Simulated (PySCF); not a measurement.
Geometry (Å), X unknown:
```tsv
atom	x	y	z
C1	2.72	0.22	0.13
X2	1.93	0.45	2.12
C3	-0.07	0.06	1.61
C4	-0.54	-0.28	0.42
C5	-2.00	-0.52	0.14
C6	-2.48	0.46	-0.80
N7	-2.83	1.25	-1.55
H8	2.24	0.91	-0.55
H9	3.78	0.44	0.17
H10	2.58	-0.80	-0.22
H11	-0.74	0.17	2.45
H12	0.12	-0.38	-0.43
H13	-2.14	-1.52	-0.30
H14	-2.59	-0.45	1.06
```

Total charge 0, multiplicity 1, GFN2-xTB geometry.

GIAO shieldings of the other atoms, PBE, x2c-TZVPall-2c with free s on X and pcSseg-1 elsewhere, two-component X2C with screened spin–orbit coupling, gas phase (PySCF).

```tsv
atoms	spin-free (ppm)	with spin–orbit (ppm)
N7	-31.8	-30.8
C1	179.1	200.4
C3	40.8	67.9
C4	56.4	55.4
C5	154.8	154.1
C6	65.5	65.3
H8/H9/H10	30.01	29.51
H11	24.96	24.53
H12	26.33	26.27
H13/H14	28.46	28.48
```

The difference holds spin–orbit coupling.

Task: What is X, and roughly what is its own shielding with spin–orbit coupling?

Result: X is tellurium (Te); σ = 3444 ppm at X2. The compound is `InChI=1S/C5H7NTe/c1-7-5-3-2-4-6/h3,5H,2H2,1H3/b5-3+`.

Time and hardware: of two timed runs behind this (inputs of 14 atoms), the shorter took 69 s of wall time and the longer 3 min, on one thread of Arm Neoverse N1. The hosts were shared with other jobs.
